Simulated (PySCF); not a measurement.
Choosing a molecule for a target property.

All species are isolated and taken at one optimised geometry, non-relativistic unless stated. Electronic properties by PySCF.

Dipoles, sizes and rotational constants follow the conformer. The torsions of the flexible species, by atom-mapped SMILES:
- `[CH3:1][CH:2]([CH3:3])[CH2:4][P:5]([CH3:6])[CH2:7][PH2:8]`: C1–C2–C4–P5 175°, C2–C4–P5–C6 -81°, C4–P5–C7–P8 -88°, H–P8–C7–P5 -48°, H–P8–C7–P5 44°
- `[CH2:1]=[P@:2]([CH3:3])([PH2:4])[C:5]([CH3:6])([CH3:7])[CH3:8]`: C1–P2–C5–C6 68°, H–P4–P2–C1 -38°, H–P4–P2–C1 54°
- `[CH:1]#[C:2][c:3]1[p:4][cH:5][p:6][cH:7][c:8]1[C:9](=[O:10])[O:11][CH3:12]`: C7–C8–C9–O10 -53°, C8–C9–O11–C12 179°
- `[SiH3:1][O:2][SiH2:3][CH2:4][c:5]1[cH:6][cH:7][cH:8][s:9]1`: Si1–O2–Si3–C4 -23°, O2–Si3–C4–C5 46°, Si3–C4–C5–C6 76°
- `[CH3:1][C:2]#[C:3][C@@H:4]([CH3:5])[C:6](=[O:7])[NH:8][CH3:9]`: C3–C4–C6–O7 143°, C4–C6–N8–C9 180°
- `[CH3:1][CH2:2][CH2:3][P:4]([CH3:5])[P:6]([CH3:7])[CH3:8]`: C1–C2–C3–P4 -177°, C2–C3–P4–C5 -76°, C3–P4–P6–C7 -82°
- `[H]/[N:1]=[CH:2]/[c:3]1[cH:4][cH:5][c:6]([CH2:7][OH:8])[s:9]1`: N1–C2–C3–C4 180°, C5–C6–C7–O8 82°, H–O8–C7–C6 59°
- `[SiH3:1][O:2][CH2:3][SiH2:4][c:5]1[cH:6][cH:7][cH:8][s:9]1`: Si1–O2–C3–Si4 -70°, O2–C3–Si4–C5 -174°, C3–Si4–C5–C6 -5°

**Question.** Wanted: dipole moment between 0.3 D and 0.5 D (PBE0/pcSseg-1) and HOMO energy above -6.5 eV (PBE0/pcSseg-1), at GFN2-xTB geometries. Which candidate meets both?
A. `CC#C[C@@H](C)C(=O)NC`
B. `C=[P@](C)(P)C(C)(C)C`
C. `CCCP(C)P(C)C`
D. `[SiH3]O[SiH2]Cc1cccs1`
E. `C#Cc1pcpcc1C(=O)OC`
F. `c1ccccc1C#CC(C)=C`
G. `C(P(C)CP)C(C)C`

**Answer.** F. Computed values:
```csv
species,dipole moment,HOMO energy
CCCP(C)P(C)C,0.17 D,-5.98 eV
c1ccccc1C#CC(C)=C,0.38 D,-6.34 eV
[SiH3]O[SiH2]Cc1cccs1,0.62 D,-6.47 eV
C(P(C)CP)C(C)C,1.80 D,-6.62 eV
C#Cc1pcpcc1C(=O)OC,2.07 D,-7.13 eV
C=[P@](C)(P)C(C)(C)C,2.58 D,-5.18 eV
CC#C[C@@H](C)C(=O)NC,4.18 D,-6.95 eV
```

**Question.** Wanted: HOMO–LUMO gap between 5 eV and 7 eV (PBE0/pcSseg-1) and smallest rotational constant above 0.9 GHz (GFN2-xTB), at GFN2-xTB geometries. Which candidate meets both?
A. `C#Cc1pcpcc1C(=O)OC`
B. `C=[P@](C)(P)C(C)(C)C`
C. `P(C)(CC(C)C)CP`
D. `CC#C[C@@H](C)C(=O)NC`
E. `[SiH3]OC[SiH2]c1cccs1`
F. `[H]/N=C/c1ccc(CO)s1`

**Answer.** B. Computed values:
| species | HOMO–LUMO gap | smallest rotational constant |
| --- | --- | --- |
| C#Cc1pcpcc1C(=O)OC | 4.45 eV | 0.407 GHz |
| [H]/N=C/c1ccc(CO)s1 | 5.16 eV | 0.725 GHz |
| C=[P@](C)(P)C(C)(C)C | 5.35 eV | 1.035 GHz |
| [SiH3]OC[SiH2]c1cccs1 | 6.24 eV | 0.353 GHz |
| P(C)(CC(C)C)CP | 7.23 eV | 0.615 GHz |
| CC#C[C@@H](C)C(=O)NC | 7.71 eV | 0.795 GHz |

Cost: 9 timed runs behind this (PBE0/pcSseg-1 NMR shielding; inputs of 16 to 24 atoms) took 29 s to 2.9 min of wall time each (median 46 s), on one thread of various Arm Neoverse processors (where recorded). Some hosts were shared with other jobs, which can slow a run.
